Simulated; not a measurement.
The numbers below are computed, except where a source is named.
All-electron atom: Rn42+ in [Kr] 4d8. Level of theory: non-relativistic Kohn-Sham, LB94 model potential, spin-polarised, spherical densities, point nucleus; open shells are filled with parallel spins first (spin-orbit coupling, left out, can overturn this in heavy ions); relativity is left out, which matters for an element this heavy (a radial shooting solver on a logarithmic mesh with Libxc functionals).

Normalised radial functions P(r) = r R(r), r in bohr:

```
   r/bohr * 3d down, o 4p down (the largest magnitude, 2.64, reaches the edge; | marks zero, & curves that meet)
 0.001429                             &
  0.00186                             &
 0.002403                             &
 0.003104                             &
 0.004009                             *o
 0.005179                             *o
  0.00669                             *o
 0.008642                             * o
  0.01116                             *  o
  0.01454                             |*  o
  0.01878                             |*    o
  0.02426                             |  *   o
  0.03133                             |    *   o
  0.04047                             |       *o
  0.05228                             |     o     *
  0.06753                             |o                *
  0.08724                        o    |                      *
   0.1136                  o          |                          *
   0.1467                 o           |                         *
   0.1895                          o  |                    *
   0.2448                             |         o  *
   0.3163                             |     *            o
   0.4086                             | *                o
   0.5278                             *          o
   0.6817                             *   o
   0.8877                             *o
    1.147                             &
    1.481                             &
    1.913                             &
```

3d down: eigenvalue -4801.8 eV, 0 radial nodes, <r> = 0.151 bohr, 90 % of the charge inside 0.232 bohr. 4p down: eigenvalue -2366.0 eV, 2 radial nodes at r = 0.0714, 0.204 bohr, <r> = 0.364 bohr, 90 % of the charge inside 0.518 bohr.

Time and hardware: the calculation behind this needed 0.23 s of wall time on one thread (processor not recorded).
